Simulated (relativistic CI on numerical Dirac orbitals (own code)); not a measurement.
# Energy levels of Mt⁶⁸⁺

These numbers are calculated, not measured: Dirac-Coulomb-Breit CI, separate exchange-only KLI orbitals for each configuration, QED by a radiative potential, unscaled Slater integrals (own radial code, finite nucleus).

CI space (outside the closed core [Ar] 3d10): 4s2 4p6 4d5, 4s2 4p6 4d4 4f, 4s2 4p5 4d6, 4s2 4p5 4d5 4f, 4s 4p6 4d6, 4s 4p6 4d5 4f, 4s2 4p6 4d3 4f 5s, 4s2 4p6 4d4 5s, 4s2 4p6 4d4 5p, 4s2 4p6 4d4 5d, 4s2 4p5 4d5 5s, 4s2 4p6 4d4 5f, 4s2 4p6 4d3 5s 5p, 4s2 4p6 4d4 5g, 4s 4p6 4d4 4f 5s, 4p6 4d6 4f, 4s2 4p6 4d4 6s, 4p6 4d7, 4p5 4d8, 4p5 4d7 4f, 4s2 4p6 4d3 5s2, 4s2 4p6 4d2 4f 5s2, 4s2 4p5 4d3 4f 5s2, 4s 4p6 4d3 4f 5s2. Double excitations out of closed p, d and f shells are left out; levels of such configurations are missing from the list, as are those of other unlisted configurations, and high levels can miss mixing partners. These lack a partner that the ground configuration has and come out too high: 4s2 4p5 4d5 5s.

The lowest level is 4s2 4p6 4d5 2D_5/2, with 28 % of that term; Hund's rules for 4s2 4p6 4d5 give 6S with J = 5/2, of which the calculation keeps J, while another term leads.

```
No.  Configuration  Term     J   E (eV)   %  Lifetime (s)
  1    4s2 4p6 4d5    2D   5/2    0.000  28              
  2    4s2 4p6 4d5    6S   5/2  126.680  28      3.35e-08
  3    4s2 4p6 4d5    4G   7/2  134.382  28      7.82e-08
  4    4s2 4p6 4d5    2H  11/2  135.348  48              
  5    4s2 4p6 4d5    4D   3/2  136.137  37      3.90e-08
  6    4s2 4p6 4d5    2G   9/2  139.484  38      3.84e-05
  7    4s2 4p6 4d5    2D   5/2  142.834  42      3.07e-06
  8    4s2 4p6 4d5    2F   7/2  145.267  39      1.92e-06
  9    4s2 4p6 4d5    2S   1/2  146.735  38      1.08e-05
 10    4s2 4p6 4d5    2D   3/2  160.332  68      6.35e-07
 11    4s2 4p6 4d5    6S   5/2  260.277  40      1.88e-08
 12    4s2 4p6 4d5    4D   7/2  266.732  52      3.16e-08
 13    4s2 4p6 4d5    4G  11/2  266.966  51      4.73e-08
 14    4s2 4p6 4d5    4G   9/2  268.410  66      4.72e-08
 15    4s2 4p6 4d5    2I  13/2  270.743  99      2.45e-07
 16    4s2 4p6 4d5    4D   1/2  272.241  79      2.51e-08
 17    4s2 4p6 4d5    2F   5/2  273.920  42      3.51e-08
 18    4s2 4p6 4d5    4P   3/2  274.093  54      2.06e-08
 19    4s2 4p6 4d5    2H   9/2  278.228  52      3.34e-08
 20    4s2 4p6 4d5    2G   7/2  279.456  61      1.00e-07
 21    4s2 4p6 4d5    2D   3/2  280.800  80      7.79e-08
 22    4s2 4p6 4d5    4F   5/2  281.397  66      2.94e-08
 23    4s2 4p6 4d5    4P   1/2  286.216  52      4.43e-08
 24    4s2 4p6 4d5    2G   7/2  286.363  49      6.40e-08
 25    4s2 4p6 4d5    2G   9/2  292.141  82      1.21e-07
 26    4s2 4p6 4d5    2P   3/2  302.546  74      1.16e-07
 27    4s2 4p6 4d5    2D   5/2  306.553  83      7.79e-08
 28     4d4(3P) 4f   4G°   5/2  353.786  29      6.72e-11
 29    4s2 4p6 4d5    4P   5/2  402.855  32      1.37e-08
 30     4d4(1S) 4f   2F°   7/2  406.131  18      3.74e-12
 31    4s2 4p6 4d5    2F   7/2  409.791  28      1.95e-08
 32    4s2 4p6 4d5    2H  11/2  410.840  52      2.61e-08
 33    4s2 4p6 4d5    4D   3/2  411.966  34      1.58e-08
 34    4s2 4p6 4d5    2G   9/2  415.377  46      2.73e-08
 35    4s2 4p6 4d5    2D   5/2  418.937  52      2.59e-08
 36    4s2 4p6 4d5    2G   7/2  421.190  45      2.70e-08
 37    4s2 4p6 4d5    2S   1/2  424.829  40      2.70e-08
 38    4s2 4p6 4d5    2D   3/2  437.937  72      2.35e-08
 39    4p5 4d6(3F)   4G°  11/2  440.069  44      3.00e-11
 40    4p5 4d6(1D)   2D°   5/2  445.427  32      2.71e-11
 41    4p5 4d6(3F)   4F°   9/2  448.433  38      2.70e-11
 42    4p5 4d6(3P)   4D°   7/2  449.791  32      2.67e-12
 43    4p5 4d6(1D)   2P°   1/2  455.488  42      2.77e-11
 44    4p5 4d6(3F)   2D°   5/2  462.936  18      1.36e-12
 45    4p5 4d6(3F)   4D°   7/2  463.228  29      3.04e-12
```

Energies count from the lowest computed level; ° marks odd parity; lifetimes are radiative, by E1, M1, E2, M2, E3 decay to levels of this space only; some are left blank where a channel outside the calculation adds to the decay or the decay crosses a small, uncertain gap. Percentages are summed over parent terms; the parents shown are those of the largest component, closed shells are left out there.

The mean weight of the leading LS term, summed over parents, in these 45 levels is 48 %, and that of the leading jj configuration (from the same eigenvectors) 97 %, so jj coupling describes them better and the LS labels are nominal.

At this charge energies of transitions that change n are usually good to better than 1 %, and those within a shell (Δn = 0) to a few per cent.

LS names give the leading component of a level, which can be under half, so a name can repeat, a term be missing and a line seem to break the LS rules.

Cost: the run behind this needed 9.4 s of wall time on one thread of Intel Xeon 6975P-C (Granite Rapids). The host was shared, so the time is rough.
